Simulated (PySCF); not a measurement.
## Assigning NMR signals

Atoms are numbered as in `[CH3:1][CH2:2][O:3][C:4](=[O:5])[SiH2:6][N:7]([SiH3:8])[SiH3:9]` (H(Xn): hydrogen on atom n).

Computed data (PySCF 2.14): shielding tensors at PBE0/pcSseg-1 (GIAO), coordinates at the GFN2-xTB level. No solvent, one averaged value for each set of equivalent atoms, one computed conformer, non-relativistic.

Scale: TMS for 13C (σ = 186.93 ppm) and 1H (σ = 31.72 ppm) (reference shieldings calculated alike).

Question: Assign these signals to the numbered atoms. 13C{1H} NMR (computed): δ 192.2, 62.4, 16.2.

Answer: 
192.2 → C4, carbonyl carbon
62.4 → C2, sp3 CH2 bonded to O: pulled downfield by the heteroatom
16.2 → C1, methyl carbon: saturated and bonded to C and H only

Question: Assign these signals to the numbered atoms. 1H NMR (400 MHz, computed): δ 4.93 (s, 2H), 4.84 (s, 6H), 4.48 (q, 2H), 1.42 (t, 3H).

Answer: 
| δ (ppm) | atoms | environment | reason |
| --- | --- | --- | --- |
| 4.93 | H(Si6) | hydrogen on a silicon bonded to C, N | – |
| 4.84 | H(Si8)/H(Si9) | hydrogen on a silicon bonded to N | – |
| 4.48 | H(C2) | hydrogen on an sp3 CH2 bonded to O | its carbon carries O, an electronegative neighbour |
| 1.42 | H(C1) | hydrogen on a methyl carbon | – |

H(Si6) and H(Si8)/H(Si9) lie closer than the usual error of such a calculation, so a measured spectrum could show them in the other order.

Shifts are as computed. Against solution values, carbons near 30 ppm lie about +3 ppm off and those near 130 ppm about +5 ppm. Of 1211 compounds with measured shifts, 218 miss one by over three times the rms of a fit or turn the order of signals round; such compounds aren't used in these exercises. Multiplicities follow the n + 1 count of equivalent neighbours, as no J values were calculated; m marks all less simple cases, F and P coupling included.

Run time: the PBE0/pcSseg-1 NMR shielding run behind this (22 atoms in its input) took 92 s (wall time) on one thread of Arm Neoverse N1, with a peak memory of 1 GiB. The host was shared with other jobs, which can slow a run.
